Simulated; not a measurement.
**Cost against result**

Saddle point of CH6BF2N, closed shell (CH₄BF₂N ([CH3][NH][B]([F])[F]) + H₂ → BHF₂ ([F][BH][F]) + CH₅N ([CH3][NH2]) (still joined by a long B–N bond); bonds formed: B1–H7, N2–H6; bonds broken: H6–H7; bonds weakened to dative contacts: B1–N2), PBE0-D4/def2-TZVP structure:

B1  (-0.753, 0.980, 0.180)
N2  (0.502, 0.176, -0.221)
C3  (0.455, -1.267, -0.369)
F4  (-1.889, 0.267, 0.306)
F5  (-0.825, 2.198, -0.395)
H6  (0.405, 0.715, 1.022)
H7  (-0.307, 1.231, 1.541)
H8  (1.102, 0.653, -0.880)
H9  (-0.017, -1.571, -1.308)
H10  (-0.133, -1.691, 0.446)
H11  (1.459, -1.692, -0.323)
(Å)

Barriers are electronic and count from the start structure reached by relaxing down the imaginary mode.

Computed with an electronic-structure code (basis: as named in each row); correlated methods freeze the cores. B3LYP uses VWN-RPA correlation. Extrapolation: Hartree–Fock as exp(−7.88 √X), correlation as X^−2.97.

Times are rough, for one single point on 4 threads of a shared host (Arm Neoverse V1).

The estimate by CCSD(T) at an estimated basis limit (MP2 extrapolated from triple and quadruple zeta, plus CCSD(T) − MP2 in triple zeta) is 193.9 kJ/mol.

```json
{"method": "HF", "basis": "STO-3G", "time (s)": "under 1", "barrier (kJ/mol)": "345.5", "method less estimate": "151.7"}
{"method": "PBE-D4", "basis": "STO-3G", "time (s)": "under 1", "barrier (kJ/mol)": "247.9", "method less estimate": "54.0"}
{"method": "SPW92", "basis": "def2-SVP", "time (s)": "under 1", "barrier (kJ/mol)": "108.4", "method less estimate": "-85.5"}
{"method": "B3LYP-D4", "basis": "6-31G", "time (s)": "under 1", "barrier (kJ/mol)": "205.8", "method less estimate": "12.0"}
{"method": "PBE-D4", "basis": "def2-SVP", "time (s)": "under 1", "barrier (kJ/mol)": "145.0", "method less estimate": "-48.9"}
{"method": "PBE0-D4", "basis": "def2-SVP", "time (s)": "under 1", "barrier (kJ/mol)": "157.0", "method less estimate": "-36.9"}
{"method": "SPW92", "basis": "def2-TZVPP", "time (s)": "1", "barrier (kJ/mol)": "124.5", "method less estimate": "-69.4"}
{"method": "PBE-D4", "basis": "def2-TZVPP", "time (s)": "2", "barrier (kJ/mol)": "161.1", "method less estimate": "-32.8"}
{"method": "BLYP-D4", "basis": "def2-TZVPP", "time (s)": "2", "barrier (kJ/mol)": "186.7", "method less estimate": "-7.2"}
{"method": "B3LYP-D4", "basis": "def2-TZVPP", "time (s)": "2", "barrier (kJ/mol)": "192.2", "method less estimate": "-1.6"}
{"method": "BHLYP-D4", "basis": "def2-TZVPP", "time (s)": "2", "barrier (kJ/mol)": "205.5", "method less estimate": "11.6"}
{"method": "PBE0-D4", "basis": "def2-TZVPP", "time (s)": "2", "barrier (kJ/mol)": "171.6", "method less estimate": "-22.3"}
{"method": "CAM-B3LYP-D4", "basis": "def2-TZVPP", "time (s)": "2", "barrier (kJ/mol)": "191.0", "method less estimate": "-2.9"}
{"method": "wB97M-V", "basis": "def2-SVP", "time (s)": "3", "barrier (kJ/mol)": "166.5", "method less estimate": "-27.4"}
{"method": "r2SCAN-D4", "basis": "def2-TZVPP", "time (s)": "3", "barrier (kJ/mol)": "172.4", "method less estimate": "-21.5"}
{"method": "r2SCAN0-D4", "basis": "def2-TZVPP", "time (s)": "3", "barrier (kJ/mol)": "179.6", "method less estimate": "-14.3"}
{"method": "B2PLYP", "basis": "def2-TZVPP", "time (s)": "4", "barrier (kJ/mol)": "195.0", "method less estimate": "1.1"}
{"method": "PBE-QIDH", "basis": "def2-TZVPP", "time (s)": "4", "barrier (kJ/mol)": "182.3", "method less estimate": "-11.6"}
{"method": "RPA on PBE", "basis": "def2-TZVPP", "time (s)": "4", "barrier (kJ/mol)": "193.1", "method less estimate": "-0.8"}
{"method": "CCSD(T)", "basis": "def2-SVP", "time (s)": "5", "barrier (kJ/mol)": "189.1", "method less estimate": "-4.8"}
{"method": "wB97X-V", "basis": "def2-TZVPP", "time (s)": "6", "barrier (kJ/mol)": "187.0", "method less estimate": "-6.9"}
{"method": "wB97M-V", "basis": "def2-TZVPP", "time (s)": "6", "barrier (kJ/mol)": "187.6", "method less estimate": "-6.3"}
{"method": "B97M-V", "basis": "def2-TZVPP", "time (s)": "8", "barrier (kJ/mol)": "182.8", "method less estimate": "-11.1"}
{"method": "MP2", "basis": "def2-QZVPP", "time (s)": "18", "barrier (kJ/mol)": "191.3", "method less estimate": "-2.6"}
{"method": "CCSD(T)", "basis": "def2-TZVPP", "time (s)": "130", "barrier (kJ/mol)": "193.0", "method less estimate": "-0.9"}
```

All methods are single points on the PBE0-D4 structures.

No T1 diagnostic of these runs exceeds 0.012.

Labels in which every atom is bracketed show which atoms are joined, not bond orders.
